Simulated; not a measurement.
Relaxation path of SnH3(SiH3) (start shape: seesaw, trans H/H). Method: PBE/def2-TZVP with def2 ECPs, restricted.

```xyz
8

Sn     0.5030    -1.2373     0.0000
H      0.5030    -1.2373     1.6911
H      0.5030    -1.2373    -1.6911
H      2.1940    -1.2373     0.0000
Si    -0.7405     0.9164     0.0000
H     -0.9875     1.3442    -1.3951
H     -2.0338     0.7401     0.6976
H      0.0588     1.9483     0.6976
```
Charge 0, spin multiplicity 1.

Energy above the end point at the optimiser's evaluations (trial steps that it rejected included):

(evaluation, kcal/mol): (1, 46.10); (2, 25.68); (4, 5.20); (5, 1.02); (7, 0.13); (8, 0.09); (10, 0.03); (11, 0.02); (13, 0.00); (14, 0.00); (16, 0.00); (17, 0.00)

Distances along the way (Å):

```tsv
evaluation	Sn1–Si5	Sn1–H4	Sn1–H2
1	2.49	1.69	1.69
4	2.54	1.69	1.73
7	2.57	1.72	1.72
10	2.58	1.72	1.73
13	2.58	1.72	1.72
17	2.58	1.72	1.72
```

Outcome: the intended bonds are there, in a shape that is tetrahedral; minimum (C3v).
